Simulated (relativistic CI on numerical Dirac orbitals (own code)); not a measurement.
Level scheme of Ds⁶⁸⁺

Computed by Dirac-Coulomb-Breit CI, orbitals from a KLI potential per configuration, model QED, unscaled Slater integrals (own radial code, finite nucleus).

Configuration list (outside the closed core [Ar] 3d10): 4s2.4p6.4d6, 4s2.4p6.4d5.4f, 4s2.4p5.4d7, 4s2.4p5.4d6.4f, 4s.4p6.4d7, 4s.4p6.4d6.4f, 4s2.4p6.4d5.5s, 4s2.4p6.4d4.4f.5s, 4s2.4p6.4d5.5d, 4s2.4p6.4d5.6s, 4s.4p6.4d6.5s, 4p6.4d8, 4p5.4d9, 4p5.4d8.4f, 4s2.4p6.4d4.5s2, 4s2.4p6.4d3.4f.5s2, 4s2.4p5.4d4.4f.5s2, 4s.4p6.4d4.4f.5s2. Double excitations out of closed p, d and f shells are left out; levels of such configurations are missing from the list, as are those of other unlisted configurations, and high levels can miss mixing partners.

The lowest level is 4s2.4p6.4d6 3F_4, with 43 % of that term; Hund's rules for 4s2.4p6.4d6 give 5D with J = 4, of which the calculation keeps J, while another term leads.

```csv
No.,Configuration,Term,J,E (Ry),%,Landé g
1,4s2.4p6.4d6,3F,4,0.0000,43,1.204
2,4s2.4p6.4d6,3P,2,0.4465,35,1.215
3,4s2.4p6.4d6,3P,0,1.6030,60,
4,4s2.4p6.4d6,5D,3,10.0259,52,1.298
5,4s2.4p6.4d6,5D,4,10.0277,46,1.186
6,4s2.4p6.4d6,5D,1,10.3178,38,1.188
7,4s2.4p6.4d6,3G,5,10.4529,63,1.126
8,4s2.4p6.4d6,3H,6,10.4538,62,1.091
9,4s2.4p6.4d6,3F,2,10.8735,46,1.008
10,4s2.4p6.4d6,3D,3,10.9624,34,1.066
11,4s2.4p6.4d6,3P,0,11.3801,51,
12,4s2.4p6.4d6,3P,1,11.7437,76,1.301
13,4s2.4p6.4d6,1G,4,11.7457,51,1.048
14,4s2.4p6.4d6,3F,3,11.7993,59,1.054
15,4s2.4p6.4d6,1D,2,11.8439,31,1.118
16,4s2.4p6.4d6,5D,2,20.3460,66,1.409
17,4s2.4p6.4d6,5D,0,20.4919,67,
18,4s2.4p6.4d6,3H,4,20.6316,41,1.107
19,4s2.4p6.4d6,5D,3,20.7613,39,1.199
20,4s2.4p6.4d6,3H,5,20.8639,63,1.083
21,4s2.4p6.4d6,1I,6,21.0328,62,1.051
22,4s2.4p6.4d6,3F,3,21.2610,44,0.995
23,4s2.4p6.4d6,3D,1,21.2892,51,0.975
24,4s2.4p6.4d6,1G,4,21.4314,47,1.033
25,4s2.4p6.4d6,3F,2,21.5209,35,1.047
26,4s2.4p6.4d6,3F,2,22.2042,61,0.918
27,4s2.4p6.4d6,3F,4,22.4172,62,1.155
28,4s2.4p6.4d6,1D,2,23.2915,70,1.031
29,4s2.4p6.4d6,1S,0,24.3163,75,
30,4d5(2F).4f,3H°,4,26.6085,22,1.020
31,4d5(2F).4f,3G°,3,26.7981,21,1.038
32,4d5(2F).4f,3F°,2,27.0013,25,1.008
33,4d5(2D).4f,3H°,5,27.2941,19,1.040
34,4d5(2D).4f,3D°,1,27.4538,26,1.061
35,4d5(2D).4f,3P°,0,27.5719,47,
36,4d5(2D).4f,3F°,4,30.3616,27,1.168
37,4d5(2D).4f,3H°,6,30.5031,31,1.173
38,4d5(2F).4f,3D°,2,30.8699,22,1.178
39,4s2.4p6.4d6,3P,1,31.0686,55,1.490
40,4d5(2D).4f,3G°,5,31.2797,24,1.149
41,4d5(2F).4f,3F°,3,31.4398,19,1.149
42,4s2.4p6.4d6,1G,4,31.7051,32,1.032
43,4s2.4p6.4d6,1D,2,32.0015,25,1.158
44,4s2.4p6.4d6,3F,3,32.1139,35,1.065
45,4d5(4P).4f,3D°,1,32.3955,30,1.037
```

Energies count from the lowest computed level; ° marks odd parity. Percentages are summed over parent terms; the parents shown are those of the largest component, closed shells are left out there.

The mean weight of the leading LS term, summed over parents, in these 45 levels is 44 %, and that of the leading jj configuration (from the same eigenvectors) 98 %, so jj coupling describes them better and the LS labels are nominal.

At this charge energies of transitions that change n are usually good to better than 1 %, and those within a shell (Δn = 0) to a few per cent.

LS names give the leading component of a level, which can be under half, so a name can repeat, a term be missing and a line seem to break the LS rules.

Time and hardware: the calculation behind this took 13 s of wall time on one thread of Intel Xeon Platinum 8375C (Ice Lake). The host was shared with other jobs.
